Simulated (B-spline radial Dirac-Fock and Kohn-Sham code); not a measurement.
# Form factor and incoherent scattering function of Hs⁷⁰⁺

System: hassium as Hs⁷⁰⁺ in the configuration 1s2 2s2 2p6 3s2 3p6 3d10 4s2 4p6 4d2 (predicted ground configuration).

Calculated with a B-spline atomic structure program, using configuration-average Dirac-Fock orbitals. f₀ is the Fourier transform of the spherical electron density, S the Waller-Hartree incoherent function, and s = sin θ/λ. The electron scattering factor follows from the Mott-Bethe formula f_e = 0.023934 Å⁻¹·(Z − f₀)/s².

| s (Å⁻¹) | f₀ | S | f_e (Å) |
| --- | --- | --- | --- |
| 0 | 38.000 | 0.000 | – |
| 0.07 | 37.966 | 0.033 | 342.081 |
| 0.08 | 37.956 | 0.043 | 261.944 |
| 0.1 | 37.931 | 0.066 | 167.704 |
| 0.12 | 37.900 | 0.095 | 116.512 |
| 0.14 | 37.864 | 0.130 | 85.645 |
| 0.17 | 37.800 | 0.191 | 58.137 |
| 0.2 | 37.723 | 0.263 | 42.050 |
| 0.25 | 37.569 | 0.409 | 26.971 |
| 0.3 | 37.383 | 0.584 | 18.779 |
| 0.36 | 37.117 | 0.831 | 13.090 |
| 0.44 | 36.694 | 1.220 | 8.815 |
| 0.53 | 36.131 | 1.729 | 6.124 |
| 0.64 | 35.328 | 2.436 | 4.246 |
| 0.77 | 34.240 | 3.366 | 2.978 |
| 0.93 | 32.736 | 4.601 | 2.083 |
| 1.12 | 30.791 | 6.123 | 1.473 |
| 1.35 | 28.336 | 7.958 | 1.046 |
| 1.63 | 25.399 | 10.091 | 0.744 |
| 1.97 | 22.164 | 12.480 | 0.529 |
| 2.38 | 18.943 | 15.041 | 0.376 |
| 2.87 | 16.022 | 17.618 | 0.267 |
| 3.47 | 13.377 | 20.140 | 0.188 |

f₀ starts at the number of electrons, 38, and has fallen to half at s ≈ 2.37 Å⁻¹. The sum of ⟨r²⟩ over the electrons is 0.9440 bohr². For an ion f_e diverges as s goes to zero, because of the net charge.
